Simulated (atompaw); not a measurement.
## What one change does to a pseudopotential (americium (Am), PAW (atompaw))

atompaw 4.2.0.5 input, output lines left out:

```
Am 95
GGA-PBE loggrid 2001 logderivrange -6 5 276
7 7 6 5 0 0
7 0 0
7 1 0
6 2 0
5 3 6
0 0 0
c
c
c
c
c
v
v
c
c
c
c
v
v
c
c
c
v
c
v
3
3.00 2.30 2.90 2.65
n
n
y
-1.4
n
y
-1.3
n
custom polynom gramschmidtortho besselshape
4 0.5 vpsmatchnc
2.20
2.15
2.90
3.00
3.00
3.00
1.00
1.00
```

All-electron outer shells of the reference configuration (PBE, non-relativistic, ld1.x):

| shell | level (eV) | outermost node (bohr) | outermost maximum (bohr) |
| --- | --- | --- | --- |
| 5p | -238.34 | 0.41 | 0.70 |
| 5d | -144.19 | 0.41 | 0.75 |
| 6s | -61.18 | 0.84 | 1.45 |
| 6p | -46.00 | 0.88 | 1.58 |
| 5f | -36.34 | 0.40 | 0.90 |
| 6d | -24.05 | 0.99 | 2.03 |
| 7s | -19.86 | 1.86 | 3.31 |
| 7p | -15.88 | 2.08 | 3.75 |

Change: local potential bessel scheme, radius 2.90 bohr.

Cutoffs: the cutoffs (Ry, on a coarse ladder) from which the occupation-weighted sum of valence levels, in a spherical-Bessel basis at the reference potential, stays within 10 and 1 mRy of its value at 400 Ry; they do not see the model core or the augmentation charge, which bear on the density cutoff.

Question: What does the change do?

Answer: The potential gets neither clearly harder nor softer (160 Ry and 260 Ry → 160 Ry and 260 Ry); the bound ghost in s disappears; the range in which the s phases agree narrows (upper end 4.2 → 1.4); the range in which the p phases agree widens (upper end 0.0 → at the end of the scan). A state that the projectors do not describe sees the local part alone, so a deeper or shallower local part can create or remove a ghost.

```tsv
quantity	base	changed
cutoff, loose	160 Ry	160 Ry
cutoff, tight	260 Ry	260 Ry
bound ghosts	s	none
s: phases at 3.01 bohr within 0.05 rad from the reference energy up to (Ry; the scan ends near 5)	4.2	1.4
p: phases at 3.01 bohr within 0.05 rad from the reference energy up to (Ry; the scan ends near 5)	0.0	to the end of the scan
d: phases at 3.01 bohr within 0.05 rad from the reference energy up to (Ry; the scan ends near 5)	1.2	to the end of the scan
f: phases at 3.01 bohr within 0.05 rad from the reference energy up to (Ry; the scan ends near 5)	3.4	3.0
lowest overlap eigenvalue by channel	s 0.04, p 0.77, d 0.90, f 1.00	s 0.39, p 0.84, d 0.95, f 1.00
```

 A true bound ghost makes a file unfit for plane-wave use even where its test errors are small: the radial tests pick states by their node count and pass the ghost by. The cutoffs see the waves, projectors and local potential, not the compensation charge or the core.

Cost: two timed runs behind this took 1.4 s of wall time each, on one thread (processor not recorded).
